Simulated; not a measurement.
A set of 12 reactions (redistribution), with CCSD(T)/CBS values in kJ/mol:

```json
{"reaction": "`[SiH]N([SiH3])[SiH3]` + `[F][Mg][Cl]` → `F[SiH]` + `[SiH3][N]([SiH3])[Mg][Cl]`", "ΔE": "37.9"}
{"reaction": "`C=[C](F)[GaH2]` + `[SiH3][SiH3]` → `[SiH3][GaH2]` + `C=C(F)[SiH3]`", "ΔE": "-7.5"}
{"reaction": "`[SiH3]CC[SiH3]` + `O[SiH2]O[SiH2]S` → `[SiH3]O[SiH2]S` + `O[SiH2]CC[SiH3]`", "ΔE": "25.4"}
{"reaction": "`[SiH3][SiH2]Cl` + `N[SiH2][SiH](N)Cl` → `N[SiH2][SiH2][SiH3]` + `N[SiH](Cl)Cl`", "ΔE": "-18.4"}
{"reaction": "`[Cl][Sn]([Cl])([Cl])[Br]` + `N#C[Si](Cl)(Cl)Cl` → `N#[C][Sn]([Cl])([Cl])[Cl]` + `Cl[Si](Cl)(Cl)Br`", "ΔE": "31.9"}
{"reaction": "`[CH3][AlH][SiH2]CF` + `BBr` → `[BH2][AlH][CH3]` + `FC[SiH2]Br`", "ΔE": "52.4"}
{"reaction": "`[NH2][W](=[O])(=[O])[F]` + `C[N](C)[In]([OH])[Cl]` → `[O]=[W](=[O])([OH])[F]` + `C[N](C)[In]([NH2])[Cl]`", "ΔE": "0.7"}
{"reaction": "`[AlH2][SiH]([SiH3])CCl` + `O[SiH2]S` → `[SiH3][SiH2]CCl` + `[AlH2][O][SiH2]S`", "ΔE": "-133.1"}
{"reaction": "`CN[SiH2]C=O` + `[SiH3]B[CH2][InH2]` → `O=C[SiH2][CH2][InH2]` + `CNB[SiH3]`", "ΔE": "-48.7"}
{"reaction": "`[OH][Mg][Cl]` + `CS[CH2][ZnH]` → `C[S][Mg][OH]` + `Cl[CH2][ZnH]`", "ΔE": "111.6"}
{"reaction": "`O[SiH]1BO1` + `C[Si](F)(F)F` → `F[SiH]1BO1` + `C[Si](O)(F)F`", "ΔE": "1.5"}
{"reaction": "`N[Si](N)(O)O[SiH3]` + `[AlH2][I]` → `N[SiH](N)O[SiH3]` + `[OH][AlH][I]`", "ΔE": "-25.5"}
```

Isolated molecules relaxed with PBE0-D4/def2-TZVP; ΔE leaves out vibrations. CBS: MP2 limit from def2 TZ/QZ plus the TZ coupled-cluster correction, frozen cores. This one scheme is used for every species. Functionals use def2-TZVPP. B3LYP here is the variant with VWN-RPA as its local correlation; programs differ in this. Elements past krypton have def2 core potentials. For Br, Ga, I, In, Mg, Sn, W outer-core shells are correlated without core-valence functions, which leaves a few kJ/mol of doubt a bond. Scalar relativity is left out up to krypton. Each species was taken in one conformer, which may not be the lowest. Close contacts that the SMILES don't draw, and that count in the energies: F···Al 2.06 Å in `[CH3][AlH][SiH2]CF`; Cl···Al 2.56 Å in `[AlH2][SiH]([SiH3])CCl`.

Give the mean, mean absolute and largest difference (level minus CCSD(T)/CBS, kJ/mol) for: PBE-D4, r2SCAN-D4, PBE0-D4, B3LYP-D4, ωB97M-V, PBE, r2SCAN, PBE0, SCS-MP2/def2-TZVPP, HF/def2-QZVPP, MP2/def2-QZVPP, HF/CBS(def2), MP2/CBS(def2), CCSD/CBS(def2). (Estimate.)

The calculation gave: 
```
             level  mean  mean absolute  largest
            PBE-D4   2.9            6.0     28.1
         r2SCAN-D4   1.5            3.4      7.2
           PBE0-D4   1.8            4.2     20.5
          B3LYP-D4  -0.9            4.2    -12.7
           ωB97M-V  -0.8            2.0     -6.6
               PBE   1.2            5.9     24.8
            r2SCAN   1.1            3.3      6.5
              PBE0   0.4            4.3     17.7
SCS-MP2/def2-TZVPP  -2.5            3.0    -14.1
     HF/def2-QZVPP  -8.2           11.8    -41.4
    MP2/def2-QZVPP   0.0            2.6     -7.4
      HF/CBS(def2)  -8.1           11.8    -41.8
     MP2/CBS(def2)   0.3            2.6     -6.1
    CCSD/CBS(def2)  -1.6            2.1     -7.0
```

The largest T1 diagnostic in the set is 0.023, for `[O]=[W](=[O])([OH])[F]` (customary mark 0.02).

CCSD(T)/CBS is a level of theory with its own doubt, and the functionals carry their triple-zeta basis error, so these figures describe this set and don't rank the functionals.

Wall times of runs on species here (3 to 15 atoms): PBE-D4/def2-TZVPP single point (48 runs), 0.45 to 5.5 s each on 2 to 4 threads, plus one NVIDIA H100 GPU for 6 of the runs; B3LYP-D4/def2-TZVPP single point (48 runs), 0.5 to 13 s each on 2 to 4 threads, plus one NVIDIA H100 GPU for 6 of the runs; B97M-V/def2-TZVPP single point (39 runs), 1.2 to 16 s each on 2 to 4 threads, plus one NVIDIA H100 GPU for one of the runs; MP2/def2-QZVPP single point (40 runs), 3.1 to 46 s each on 2 to 4 threads, plus one NVIDIA H100 GPU for 6 of the runs; PBE0-D4/def2-TZVP relaxation (48 runs), 2.8 to 78 s each on 2 to 4 threads, plus one NVIDIA H100 GPU for 7 of the runs; PBE0-D4/def2-TZVP vibrational analysis (39 runs), 3.7 s to 5.7 min each on 2 to 4 threads, plus one NVIDIA H100 GPU for 2 of the runs. They ran on various AMD EPYC, Arm Neoverse and Intel Xeon processors (where recorded). Some hosts and some GPUs were shared, so the times are rough. The program was a development build.
